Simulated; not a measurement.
Consider the formal exchange of groups at a C–Al bond: `C#[C][AlH][CH3]` + `C#[C][AlH2]` → `C#CC#[C][AlH2]` + `[CH3][AlH2]`.

Calculated with an electronic-structure code (gas phase, PBE0-D4/def2-TZVP geometries, no zero-point term in ΔE). CBS: MP2 limit from def2 TZ/QZ plus the TZ coupled-cluster correction, frozen cores. This one scheme is used for every species.

| species | MP2/def2-QZVPP energy (Eh) |
| --- | --- |
| `C#[C][AlH][CH3]` | -359.04051 |
| `C#[C][AlH2]` | -319.78733 |
| `C#CC#[C][AlH2]` | -395.80528 |
| `[CH3][AlH2]` | -283.00176 |

**Question.** Work out ΔE.

**Answer.** ΔE = (-395.80528) + (-283.00176) − (-359.04051) − (-319.78733) = 0.02080 Eh = +0.57 eV. CCSD(T)/CBS gives +0.65 eV.

Largest T1 diagnostic among the species: 0.014.

In def2-TZVPP, CCSD(T) changes the Hartree–Fock value by −0.09 eV (the triples alone add −0.04 eV) and MP2 changes it by −0.17 eV. Leaving LDA and LC-ωPBE aside and taking each functional with its dispersion term where it has one, the values, not all of them listed here, spread over 0.34 eV, from PBE-D4 to ωB97M-V. LDA lies −0.12 eV from PBE without D4.

Wall-clock times of runs on species here: CCSD(T)/def2-QZVPP single point (2 runs), 7.5 s to 6.2 min each. They ran on 2 threads of AMD EPYC 7R13 (where recorded), plus one NVIDIA H100 GPU for one of the runs. Some shared hosts and GPUs; development build.
